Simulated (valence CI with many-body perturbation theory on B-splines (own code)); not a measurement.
E1 line list for Sg93+

Method: relativistic CI+MBPT: three valence electrons over a frozen Dirac-Fock core [Ne], a basis of 11 s, 11 p, 10 d, 8 f, 5 g, 2 h functions for each j, with the one-electron correlation potential Σ1, the two-electron term Σ2, the three-electron term Σ3, Breit, model QED; selected CI, second order for the rest, scaled by the run's own slope (own B-spline code, finite nucleus).

No measured spectrum was set against this ion. As an estimate, large intervals hold to a few tenths of a per cent, small ones and those within an open d or f shell to about a per cent.

Lines 1 to 50 of 571 in falling wavelength, among levels below 75874 × 10³ cm⁻¹, chosen from the strongest by gf and those to the six lowest levels. Wavelengths and rates use the calculated energies. Electric multipoles are in the length gauge with retardation, E1 and E2 with the static RPA response of the core. Weak lines are less certain than strong ones. Lines between different terms over intervals too small for the method are left out, as are lines whose strength nearly cancels. The highest levels of a list are the least certain.

Levels are named by their leading jj configuration (3d3/2^4 stands for four electrons in 3d with j = 3/2), which in mixed levels can hold well under half, so a name can repeat and another be missing. Letters in brackets count levels of one name in rising energy.

| λ vac (nm) | Upper | Lower | A (s⁻¹) | S (a.u.) with core polarisation | S without |
| --- | --- | --- | --- | --- | --- |
| 8.127 | (3s^2 4f7/2) J=7/2 | (3s^2 4d5/2) J=5/2 | 3.21e+10 | 6.80e-02 | 6.80e-02 |
| 4.864 | (3s 3p1/2 3p3/2) J=3/2 [a] | (3s^2 3p3/2) J=3/2 | 4.02e+09 | 9.12e-04 | 9.24e-04 |
| 4.793 | (3s 3p1/2 4f5/2) J=5/2 | (3s 3p1/2 4d3/2) J=3/2 [a] | 1.94e+11 | 6.31e-02 | 6.32e-02 |
| 4.777 | (3s^2 4f5/2) J=5/2 | (3s^2 4d3/2) J=3/2 | 1.19e+11 | 3.84e-02 | 3.83e-02 |
| 4.464 | (3s 3p1/2 3d3/2) J=3/2 [a] | (3s 3p1/2 3p3/2) J=3/2 [b] | 3.16e+09 | 5.54e-04 | 5.60e-04 |
| 4.435 | (3s 3p1/2 4d5/2) J=7/2 | (3s^2 4d5/2) J=5/2 | 2.24e+11 | 7.72e-02 | 7.76e-02 |
| 4.348 | (3s 3p1/2 3p3/2) J=5/2 | (3s^2 3p3/2) J=3/2 | 4.00e+10 | 9.74e-03 | 9.86e-03 |
| 4.309 | (3s 3p1/2 4d3/2) J=5/2 | (3s^2 4d3/2) J=3/2 | 1.60e+11 | 3.80e-02 | 3.83e-02 |
| 4.242 | (3p1/2 3d5/2^2) J=9/2 | (3s 3d5/2^2) J=7/2 | 7.31e+10 | 2.75e-02 | 2.78e-02 |
| 4.143 | (3s 3p1/2 3d3/2) J=3/2 [a] | (3s 3p1/2 3p3/2) J=5/2 | 3.61e+09 | 5.07e-04 | 5.14e-04 |
| 4.042 | (3s 3p1/2 3p3/2) J=3/2 [b] | (3s^2 3p3/2) J=3/2 | 6.40e+10 | 8.34e-03 | 8.43e-03 |
| 4.018 | (3s 3p1/2^2) J=1/2 | (3s^2 3p1/2) J=1/2 | 1.03e+11 | 6.58e-03 | 6.65e-03 |
| 3.994 | (3s 3p1/2 3d3/2) J=5/2 | (3s 3p1/2 3p3/2) J=3/2 [b] | 2.99e+10 | 5.64e-03 | 5.71e-03 |
| 3.965 | (3s 3p1/2 4d5/2) J=5/2 [b] | (3s 3p1/2 4p3/2) J=3/2 [b] | 4.85e+11 | 8.96e-02 | 8.97e-02 |
| 3.943 | (3s 3p1/2 4d5/2) J=5/2 [a] | (3s 3p1/2 4p3/2) J=3/2 [a] | 5.84e+11 | 1.06e-01 | 1.06e-01 |
| 3.936 | (3p1/2^2 3p3/2) J=3/2 | (3s 3p1/2 3p3/2) J=3/2 [b] | 9.09e+10 | 1.09e-02 | 1.11e-02 |
| 3.866 | (3s^2 4d5/2) J=5/2 | (3s^2 4p3/2) J=3/2 | 6.85e+11 | 1.17e-01 | 1.18e-01 |
| 3.857 | (3p1/2 3d5/2^2) J=7/2 | (3s 3d5/2^2) J=9/2 | 9.80e+10 | 2.22e-02 | 2.25e-02 |
| 3.851 | (3p1/2 3d3/2 3d5/2) J=7/2 [b] | (3s 3d3/2 3d5/2) J=9/2 | 8.70e+10 | 1.96e-02 | 1.99e-02 |
| 3.851 | (3s 3p1/2 4d5/2) J=7/2 | (3s 3p1/2 4p3/2) J=5/2 | 3.69e+11 | 8.31e-02 | 8.31e-02 |
| 3.833 | (3s 3p1/2 4d5/2) J=5/2 [b] | (3s 3p1/2 4p3/2) J=5/2 | 1.60e+11 | 2.66e-02 | 2.67e-02 |
| 3.763 | (3s 3p1/2 3d3/2) J=3/2 [a] | (3s 3p1/2 3p3/2) J=3/2 [a] | 2.21e+10 | 2.32e-03 | 2.34e-03 |
| 3.747 | (3p1/2 3d5/2^2) J=9/2 | (3s 3d5/2^2) J=9/2 | 6.18e+10 | 1.60e-02 | 1.62e-02 |
| 3.735 | (3s 3p1/2 3d3/2) J=5/2 | (3s 3p1/2 3p3/2) J=5/2 | 2.03e+10 | 3.13e-03 | 3.16e-03 |
| 3.718 | (3s 3p1/2 3p3/2) J=1/2 | (3s^2 3p3/2) J=3/2 | 7.52e+10 | 3.82e-03 | 3.86e-03 |
| 3.684 | (3p1/2^2 3p3/2) J=3/2 | (3s 3p1/2 3p3/2) J=5/2 | 1.33e+11 | 1.31e-02 | 1.33e-02 |
| 3.678 | (3p1/2 3p3/2 3d3/2) J=5/2 [b] | (3s 3p3/2 3d3/2) J=7/2 | 1.17e+11 | 1.73e-02 | 1.75e-02 |
| 3.676 | (3p1/2^2 4p3/2) J=3/2 | (3s 3p1/2 4p3/2) J=1/2 | 4.50e+11 | 4.42e-02 | 4.44e-02 |
| 3.675 | (3p1/2^2 3d3/2) J=3/2 | (3s 3p1/2 3d3/2) J=5/2 | 1.65e+11 | 1.61e-02 | 1.63e-02 |
| 3.669 | (3p1/2 3p3/2 3d5/2) J=7/2 | (3s 3p3/2 3d5/2) J=9/2 | 1.13e+11 | 2.21e-02 | 2.24e-02 |
| 3.653 | (3p1/2^2 4p3/2) J=3/2 | (3s 3p1/2 4p3/2) J=3/2 [b] | 2.69e+11 | 2.59e-02 | 2.61e-02 |
| 3.653 | (3p1/2^2 3d5/2) J=5/2 | (3s 3p1/2 3d5/2) J=7/2 | 1.51e+11 | 2.18e-02 | 2.20e-02 |
| 3.615 | (3p1/2 3p3/2 3d5/2) J=9/2 | (3s 3p3/2 3d5/2) J=9/2 | 7.95e+10 | 1.85e-02 | 1.87e-02 |
| 3.461 | (3s 3p1/2 3d3/2) J=1/2 | (3s 3p1/2 3p3/2) J=3/2 [b] | 7.46e+09 | 3.05e-04 | 3.09e-04 |
| 3.380 | (3p1/2^2 3p3/2) J=3/2 | (3s 3p1/2 3p3/2) J=3/2 [a] | 2.08e+10 | 1.58e-03 | 1.60e-03 |
| 3.238 | (3s 3p1/2 3d3/2) J=3/2 [b] | (3s 3p1/2 3p3/2) J=3/2 [b] | 1.84e+09 | 1.23e-04 | 1.24e-04 |
| 3.230 | (3s^2 3d3/2) J=3/2 | (3s^2 3p3/2) J=3/2 | 5.97e+08 | 3.97e-05 | 4.08e-05 |
| 3.065 | (3s 3p1/2 3d3/2) J=3/2 [b] | (3s 3p1/2 3p3/2) J=5/2 | 3.79e+10 | 2.15e-03 | 2.18e-03 |
| 3.023 | (3s 3p1/2 3d3/2) J=1/2 | (3s 3p1/2 3p3/2) J=3/2 [a] | 1.32e+10 | 3.61e-04 | 3.65e-04 |
| 1.759 | (3p3/2 3d5/2^2) J=5/2 [a] | (3p3/2^2 3d5/2) J=3/2 | 5.71e+11 | 9.21e-03 | 9.29e-03 |
| 1.755 | (3p1/2 3d5/2^2) J=9/2 | (3s 3d3/2 3d5/2) J=7/2 [c] | 3.83e+11 | 1.02e-02 | 1.03e-02 |
| 1.714 | (3s 3p3/2 3d5/2) J=3/2 [a] | (3s 3p3/2^2) J=3/2 | 7.34e+11 | 7.29e-03 | 7.35e-03 |
| 1.702 | (3s 3d5/2^2) J=5/2 | (3s 3p3/2 3d5/2) J=3/2 [b] | 5.44e+11 | 7.94e-03 | 8.00e-03 |
| 1.693 | (3s 3d5/2^2) J=9/2 | (3s 3p3/2 3d5/2) J=7/2 [b] | 5.02e+11 | 1.20e-02 | 1.21e-02 |
| 1.688 | (3d3/2 3d5/2^2) J=7/2 [a] | (3p3/2 3d3/2 3d5/2) J=5/2 [c] | 1.17e+12 | 2.22e-02 | 2.24e-02 |
| 1.683 | (3p1/2 3d3/2 3d5/2) J=7/2 [b] | (3s 3d3/2^2) J=5/2 | 5.37e+11 | 1.01e-02 | 1.02e-02 |
| 1.679 | (3p1/2 3d5/2^2) J=9/2 | (3s 3d3/2 3d5/2) J=7/2 [b] | 7.60e+11 | 1.78e-02 | 1.79e-02 |
| 1.677 | (3s 3d5/2^2) J=7/2 | (3s 3p3/2 3d5/2) J=5/2 [b] | 2.58e+12 | 4.82e-02 | 4.86e-02 |
| 1.671 | (3d3/2 3d5/2^2) J=9/2 | (3p3/2 3d3/2 3d5/2) J=7/2 [c] | 2.28e+12 | 5.26e-02 | 5.30e-02 |
| 1.669 | (3d3/2 3d5/2^2) J=7/2 [b] | (3p3/2 3d3/2 3d5/2) J=5/2 [d] | 1.13e+12 | 2.08e-02 | 2.09e-02 |

The calculation behind this needed 55 s on one thread of Intel Xeon 6975P-C (Granite Rapids). The host was shared with other jobs.
